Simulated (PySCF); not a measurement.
## Electronic absorption of C7H8OS

Species: C7H8OS.
Atom-mapped SMILES: `[cH:1]1[cH:2][s:3][c:4]([CH:5]2[CH2:6][O:7][CH2:8]2)[cH:9]1` (hydrogens: H10 on C1; H11 on C2; H12 on C5; H13, H14 on C6; H15, H16 on C8; H17 on C9)

The calculation used TDDFT PBE0/def2-SVPD, vertical, gas phase, core orbitals frozen in the response (PySCF 2.14.0, density-fitted response routines). Geometry: PBE0-D3(BJ)/def2-SVP, one conformer, isolated molecule. Torsions of this conformer, `[cH:1]1[cH:2][s:3][c:4]([CH:5]2[CH2:6][O:7][CH2:8]2)[cH:9]1`: S3–C4–C5–C6 -132°.

```tsv
state	E (eV)	E (kJ/mol)	λ (nm)	f	symmetry	main configurations (H = HOMO, L = LUMO)
S1	5.51	532	225.0	0.179	A′	H→L (96%)
S2	5.74	554	215.9	0.0030	A″	H→L+1 (94%)
S3	5.82	562	213.0	0.058	A′	H-1→L (78%), H→L+4 (18%)
S4	5.86	566	211.4	0.0003	–	H-2→L (98%)
S5	6.22	600	199.3	0.0000	–	H-1→L+1 (90%)
S6	6.33	611	195.9	0.0003	–	H→L+2 (93%)
```

The lowest singlet comes at 225 nm (532 kJ/mol) in the ultraviolet; it is strong; its leading configuration is HOMO→LUMO (96%). The lowest level is also the most intense of those listed (f = 0.179). Löwdin shares by element: HOMO carbon 78% or more (atoms not listed hold the other 22%); LUMO carbon 53% or more, sulfur 23% (atoms not listed hold the other 24%). Weighted by f, the mean energy of these states is 5.59 eV. Of the 6 states listed, 2 reach f = 0.01 and 3 stay under 0.0005. The listed states span 0.82 eV, and the widest gap between neighbours is 0.36 eV (S4 to S5). Symmetry labels in Cs follow from the direction of the transition dipole and are given only for states with f of 0.002 or more. Only the lowest 6 singlets were computed, as vertical energies without vibronic structure.

Cost: about 2.8 min of CPU time on one thread (with the writing of density and orbital grids); the machine was shared, so the figure is rough.
